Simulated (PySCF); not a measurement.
**SiGeH4Cl2O**

SiGeH4Cl2O is a small molecule, neutral, singlet. The structure, one conformer, was relaxed in the gas phase by PBE0-D3(BJ)/def2-SVP. No frequency run checks that it is a minimum.

SMILES: [OH][Ge]([SiH3])([Cl])[Cl]

```xyz
9

Ge   -0.760   -0.190    0.111
Si    1.587   -0.038   -0.199
Cl   -1.682   -1.432   -1.401
Cl   -1.261   -1.109    2.005
O    -1.501    1.407    0.052
H     2.106   -1.434   -0.225
H     1.846    0.652   -1.494
H     2.166    0.725    0.942
H    -2.455    1.394    0.200
```
Atom numbers follow the order of the file, from 1.

Shieldings: GIAO PBE0/pcSseg-2. Shifts are against computed references at the same level: H TMS (σ 31.24 ppm), Si TMS (σ 341.3 ppm). Core levels by delta-SCF with SCAN, pcX-2 on the ionised atom and pcseg-1 elsewhere, spin-free X2C (2p3/2 is the spin-free 2p value less a third of a first-order spin-orbit splitting); from the vacuum level, for chosen atoms.

**Question.** Give the shieldings and core levels atom by atom.

**Answer.** 
```csv
atoms,bonded to,σ (ppm),δ (ppm),core level (eV)
Ge1,2 Cl + 1 O + 1 Si,1239.8,-,-
Si2,1 Ge + 3 H,433.3,-92.0,2p3/2 107.53
Cl3,1 Ge,790.9,-,2p3/2 205.65
Cl4,1 Ge,792.4,-,2p3/2 205.64
O5,1 Ge + 1 H,230.0,-,1s 538.56
H6 H7 H8,1 Si,27.31,3.94,-
H9,1 O,29.05,2.20,-
```

Values are those of this one static structure, with the three H of a rotating XH3 group averaged; atoms that internal rotation interchanges would show their mean in an NMR spectrum.

**Question.** By CAM-B3LYP/def2-SVPD (TDDFT singlets, Tamm-Dancoff triplets, ionisation by delta-SCF), where does absorption start, and what does vertical ionisation take?

**Answer.** The lowest singlet lies at 6.75 eV (f 0.264), the lowest triplet at 5.92 eV; vertical ionisation takes 10.89 eV.

Shieldings and excitations lack spin-orbit coupling, which matters at and next to atoms heavier than Zn.

The 3 runs behind this took 3.1 min in all, one thread each of Intel Xeon Platinum 8488C on a shared host, launched as `OMP_NUM_THREADS=1 python cluster_run.py task.json out`.
